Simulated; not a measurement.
Input and output for C₃H₈InN (`C/C=[N]\[InH][CH3]`).

```yaml
crystal:
  periodic: [false, false, false]
  atoms:
    - {symbol: C, position_ang: [-1.729184, 1.013956, 1.197304]}
    - {symbol: C, position_ang: [-0.648918, 1.680181, 0.395428]}
    - {symbol: N, position_ang: [0.087753, 1.177125, -0.479169]}
    - {symbol: In, position_ang: [0.414940, -0.617649, -1.389993]}
    - {symbol: C, position_ang: [2.005609, -1.779459, -0.540979]}
    - {symbol: H, position_ang: [-2.687439, 1.518117, 1.034644]}
    - {symbol: H, position_ang: [-1.826984, -0.039577, 0.926045]}
    - {symbol: H, position_ang: [-1.510471, 1.092193, 2.267371]}
    - {symbol: H, position_ang: [-0.524958, 2.752040, 0.643033]}
    - {symbol: H, position_ang: [-0.425279, -0.833881, -2.873990]}
    - {symbol: H, position_ang: [2.788624, -1.953942, -1.280593]}
    - {symbol: H, position_ang: [1.625921, -2.750060, -0.216166]}
    - {symbol: H, position_ang: [2.430385, -1.259045, 0.317086]}
basis:
  gaussian: {orbitals: def2-TZVPD, fitting: {mean_field: cc-pVTZ-jkfit}, final_grid: {core_spheres: 5, valence_spheres: 4, degree: 11}}
hamiltonian: {xc: {name: r2SCAN50}}
output: {forces: true}
```

```sh
$ dft run in.yaml --threads 4 --pin off --events-out ev --progress --plain --max-ram 10444MiB
```

It prints (some lines left out):

```
Functional definition: r2SCAN50
Error: <dir> the basis set cc-pVTZ-JKFIT has no functions for In
```
